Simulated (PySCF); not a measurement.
chlorobenzene (C$_{6}$H$_{5}$Cl), singlet, at a GFN2-xTB geometry; CCSD/STO-3G in PySCF.

A correct input:

PySCF was given this input:
```python
from pyscf import gto, scf, cc

mol = gto.Mole()
mol.atom = '''
    Cl    2.23083293    0.17830076    0.00166627
    C     0.50565329    0.04041467    0.00037769
    C    -0.27011462    1.18803954    0.01931055
    C    -1.64922549    1.07045173    0.01816171
    C    -2.24493585   -0.17942795   -0.00167681
    C    -1.45823275   -1.31881734   -0.02048276
    C    -0.07795243   -1.21585902   -0.01957054
    H     0.20129330    2.15822886    0.03470485
    H    -2.25874719    1.96145975    0.03286497
    H    -3.32098418   -0.26543181   -0.00248054
    H    -1.91846938   -2.29532648   -0.03598506
    H     0.54159475   -2.09885305   -0.03414996
'''
mol.basis = 'sto-3g'
mol.verbose = 4
mol.build()

mf = scf.RHF(mol)
mf.kernel()

mycc = cc.CCSD(mf)
mycc.kernel()
print('E(CCSD) = %.10f' % mycc.e_tot)
```

It converges to -682.31884 Eh.

Edit:
```diff
 mf = scf.RHF(mol)
-mf.kernel()
```

**Question.** What does the program do after this edit?

**Answer.** The SCF wasn't run ahead of the correlated step. The program accepts it and gives the same energy as the correct input, -682.31884 Eh, so here the slip does no harm.

Edit:
```diff
 mol.basis = 'sto-3g'
+mol.max_memory = 4
 mol.build()
```

**Question.** Predict the outcome of the edited job.

**Answer.** max_memory was typed in GB, but PySCF reads MB. The program accepts it and gives the same energy as the correct input, -682.31884 Eh, so here the slip does no harm.

Edit:
```diff
 mf = scf.RHF(mol)
-mf.kernel()
+mf.kernel
+print('E =', mf.e_tot)
```

**Question.** What happens when this is run?

**Answer.** mf.kernel was named but not called. The script prints E = 0, as no SCF has run by then; the correlated step runs the SCF itself and ends at -682.31884 Eh, so the printed SCF energy alone is wrong.

Edit:
```diff
-    C    -1.64922549    1.07045173    0.01816171
+C    -1.64922549    1.07045173
```

**Question.** Predict the outcome of the edited job.

**Answer.** The z coordinate of atom 4 was lost. The program stops before any SCF cycle: `ValueError: Coordinates error in C    -1.64922549    1.07045173`.
